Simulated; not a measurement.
One change: `CC(C)(C)[O][In]([F])[Cl]` becomes `CCCCOC(C)(C)C`.

PBE0-D4/def2-TZVP geometries, multiplicity 1. Each molecule was computed in one conformer, which needn't be the lowest.

Elements past krypton have def2 core potentials.

```
                                          property  `CC(C)(C)[O][In]([F])[Cl]`
               HOMO energy (B3LYP/def2-TZVPP) / eV                       -8.04
size of the dipole moment (ωB97M-V/def2-TZVPP) / D                        3.28
                LUMO energy (PBE0/def2-TZVPP) / eV                       -2.43
                 LUMO energy (PBE/def2-TZVPP) / eV                       -3.32
               HOMO–LUMO gap (PBE/def2-TZVPP) / eV                        3.44
               LUMO energy (B3LYP/def2-TZVPP) / eV                       -2.77
```

**Question.** Give the same properties after the change, and the shifts. (An estimate is asked.)

**Answer.** The program gave:
| property | `CCCCOC(C)(C)C` | shift |
| --- | --- | --- |
| HOMO energy (B3LYP/def2-TZVPP) / eV | -6.94 | 1.10 |
| size of the dipole moment (ωB97M-V/def2-TZVPP) / D | 1.14 | -2.14 |
| LUMO energy (PBE0/def2-TZVPP) / eV | 1.08 | 3.51 |
| LUMO energy (PBE/def2-TZVPP) / eV | 0.30 | 3.62 |
| HOMO–LUMO gap (PBE/def2-TZVPP) / eV | 5.91 | 2.47 |
| LUMO energy (B3LYP/def2-TZVPP) / eV | 0.76 | 3.53 |

With PBE0 the HOMO rises by 1.11 eV and the LUMO rises by 3.51 eV, so the gap widens by about 2.40 eV. PBE moves the HOMO by 1.15 eV and ωB97M-V by 1.07 eV. Dipoles are sizes alone; their direction can turn.

B3LYP here is the variant with VWN-RPA as its local correlation; programs differ in this.

Positive LUMOs are unbound, so they and the gaps depend on the basis.

Wall-clock times of runs on species here (17 to 27 atoms): PBE0-D4/def2-TZVPP single point (2 runs), 2.6 to 5.5 s each; B97M-V/def2-TZVPP single point (2 runs), 4.1 to 6.5 s each; wB97M-V/def2-TZVPP single point (2 runs), 6.5 to 7 s each; PBE0-D4/def2-TZVP relaxation (2 runs), 23 to 55 s each. They ran on one NVIDIA H100 GPU, with 2 to 4 threads of AMD EPYC 7R13 (where recorded). Some hosts and some GPUs were shared, so the times are rough. The program was a development build.
